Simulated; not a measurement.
PBE against B3LYP (VWN5) for H8O2Si3 (SMILES O[SiH2][Si@H](O)[SiH3]), multiplicity 1. Each level is taken at its own relaxed geometries (where no basis is named, def2-TZVP; DFT functionals carry a dispersion term only where D3 is named).

The structure compared is the lowest at B3LYP (VWN5) among those that both levels reach and that pass the checks made (modes over 15 cm⁻¹, clear bonding, no singlet with degenerate open orbitals and, where defined, T1 under 0.022 for singlets or 0.03 for open shells and <S²> within 0.1 of the pure value). Its geometry at B3LYP (VWN5):

```xyz
13

O      1.8388     1.6503    -0.6117
Si     1.8438     0.2345     0.2651
Si    -0.1171    -1.0343    -0.1272
O     -0.2390    -1.5104    -1.7215
Si    -2.0406     0.1511     0.5725
H      1.2304     2.3465    -0.3507
H      1.9723     0.5078     1.7242
H      3.0510    -0.4909    -0.1948
H     -0.0454    -2.2984     0.6506
H     -0.1138    -0.8443    -2.4027
H     -1.9521     0.4472     2.0265
H     -2.1394     1.4507    -0.1461
H     -3.2888    -0.6099     0.3157
```
Charge 0, spin multiplicity 1.

| quantity | PBE | B3LYP (VWN5) | PBE − B3LYP (VWN5) |
|---|---|---|---|
| the silylene–water adduct [OH2+][SiH-][SiH2]O[SiH3] (bonds: 2 H–O, 6 H–Si, 3 O–Si, 1 Si–Si) (C1) above O[SiH2][Si@H](O)[SiH3] (C1) (kcal/mol) | 25.8 | 24.3 | +1.5 |
| mean O–H bond (Å) | 0.970 | 0.961 | +0.009 |
| mean O–Si bond (Å) | 1.680 | 1.667 | +0.013 |
| mean Si–H bond (Å) | 1.499 | 1.486 | +0.013 |
| mean Si–Si bond (Å) | 2.366 | 2.367 | -0.001 |
| highest mode (cm⁻¹) | 3757 | 3863 | -106 |
| harmonic zero-point energy (kcal/mol) | 47.94 | 49.46 | -1.52 |

Energy differences are electronic, without zero-point terms. The ab initio and DFT runs are restricted. Only some starts were tried; other isomers or loose complexes may lie lower. Modes are matched by rank, not by symmetry. 

B3LYP (VWN5) is itself an approximate functional, so these are differences between two approximations. Differences are taken before rounding.
Bonds are judged by distance (1.2 times the sum of covalent radii, 1.32 for bridging hydrogen, 1.5 where pieces are held stiffly; atoms across a flat four-ring of two O, N, S or halogen bridges, and doubly bridged s-block atoms, are not joined).
